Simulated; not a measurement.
Mg I, 12 electrons, occupied as [Ne] 3s2. All-electron calculation, non-relativistic Kohn-Sham, SCAN, spin-unpolarised, spherical densities, point nucleus; meta-GGA in the generalised Kohn-Sham scheme. Program: a radial shooting solver on a logarithmic mesh with Libxc functionals.

Radial electron density D(r) = 4 pi r^2 rho(r):

r (bohr)  D(r) (e/bohr)
0.004764         0.2785
0.005415         0.3541
0.006154         0.4494
0.00705          0.5774
0.008013         0.7288
0.009107         0.9170
0.01035           1.150
0.01176           1.436
0.01337           1.785
0.0152            2.207
0.01741           2.747
0.01979           3.353
0.02249           4.060
0.02556           4.873
0.02905           5.792
0.03302           6.808
0.03753           7.900
0.04299           9.107
0.04887           10.24
0.05554           11.30
0.06312           12.21
0.07174           12.90
0.08154           13.28
0.09267           13.30
0.1062            12.88
0.1207            12.11
0.1372            11.05
0.1559            9.866
0.1772            8.739
0.2014            7.873
0.2289            7.433
0.2622            7.528
0.298             8.115
0.3387            9.024
0.3849            10.02
0.4375            10.80
0.4972            11.13
0.5651            10.84
0.6475            9.853
0.7359            8.412
0.8364            6.697
0.9506            4.959
1.08              3.420
1.228             2.227
1.396             1.422
1.599            0.9508
1.817            0.7709
2.065            0.7324
2.347            0.7378
2.668            0.7232
3.032            0.6608
3.446            0.5519
3.948            0.4078
4.488            0.2732
5.1              0.1618
5.797           0.08366
6.588           0.03725
7.488           0.01409
8.511          0.004464
9.751          0.001067
11.08         0.0002239

D(r) has 3 maxima, at r = 0.0876, 0.501, 2.39 bohr, and minima at 0.240, 2.08 bohr, inside which lie 2.21, 10.35 electrons.

Timing: the run behind this took 0.12 s of wall time on one thread of Arm Neoverse N1. The host was shared with other jobs, which can slow a run.
